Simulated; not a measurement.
Reactions of `CC[C](=O)[ZnH]`.

Program: an electronic-structure code. Geometries: PBE0-D4/def2-TZVP. ΔE: electronic, gas phase. CBS: MP2 limit from def2 TZ/QZ plus the TZ coupled-cluster correction, frozen cores. This one scheme is used for every species. DFT in def2-TZVPP. B3LYP here is the variant with VWN-RPA as its local correlation; programs differ in this. For Ga, Ge outer-core shells are correlated without core-valence functions, which leaves a few kJ/mol of doubt a bond. Scalar relativity is left out up to krypton. Each species was taken in one conformer, which may not be the lowest. Close contacts that the SMILES don't draw, and that count in the energies: Zn···S 2.57 Å in `N[C](=S)[ZnH]`.

```tsv
reaction	PBE-D4 (eV)	CCSD/CBS(def2) (eV)	B3LYP-D4 (eV)	CCSD(T)/CBS(def2) (eV)
`CC[C](=O)[ZnH]` + `C[SiH2]O` → `C[SiH2][O][ZnH]` + `CCC=O`	-0.86	-1.10	-0.99	-1.06
`CC[C](=O)[ZnH]` + `[SH][GaH2]` → `[ZnH][S][GaH2]` + `CCC=O`	-1.23	-1.42	-1.27	-1.40
`CC[C](=O)[ZnH]` + `CO[SiH3]` → `[SiH3][O][ZnH]` + `CCC(C)=O`	-1.74	-2.01	-1.83	-1.98
`CC[C](=O)[ZnH]` + CH₃OH → `CCC(=O)OC` + `[ZnH2]`	-0.72	-0.70	-0.75	-0.69
`CC[C](=O)[ZnH]` + acetylene → `C#[C][ZnH]` + `CCC=O`	-0.65	-0.77	-0.70	-0.74
`CC[C](=O)[ZnH]` + `C[O][GeH3]` → `[ZnH][O][GeH3]` + `CCC(C)=O`	-1.62	-1.87	-1.70	-1.84
`CC[C](=O)[ZnH]` + `CB[SiH2]O` → `O[SiH2][BH][ZnH]` + `CCC(C)=O`	0.07	-0.05	0.05	-0.02
`CC[C](=O)[ZnH]` + `NC(O)=S` → `N[C](=S)[ZnH]` + `CCC(=O)O`	-0.75	-0.82	-0.72	-0.83
`CC[C](=O)[ZnH]` + `CC(F)S` → `C[CH](F)[ZnH]` + `CCC(=O)S`	-0.32	-0.22	-0.28	-0.23
`CC[C](=O)[ZnH]` + CH₃SH → `C[S][ZnH]` + `CCC=O`	-1.03	-1.17	-1.07	-1.14
```

Largest T1 diagnostic: 0.019, for `N[C](=S)[ZnH]`.

Wall times of runs on species here (3 to 14 atoms): PBE-D4/def2-TZVPP single point (26 runs), 0.4 to 7 s each on 2 to 4 threads, plus one NVIDIA H100 GPU for one of the runs; PBE0-D4/def2-TZVP vibrational analysis (21 runs), 6 s to 4.3 min each on 2 to 4 threads, plus one NVIDIA H100 GPU for 2 of the runs. They ran on various AMD EPYC, Arm Neoverse and Intel Xeon processors (where recorded). Some hosts and some GPUs were shared, and the program was a development build.
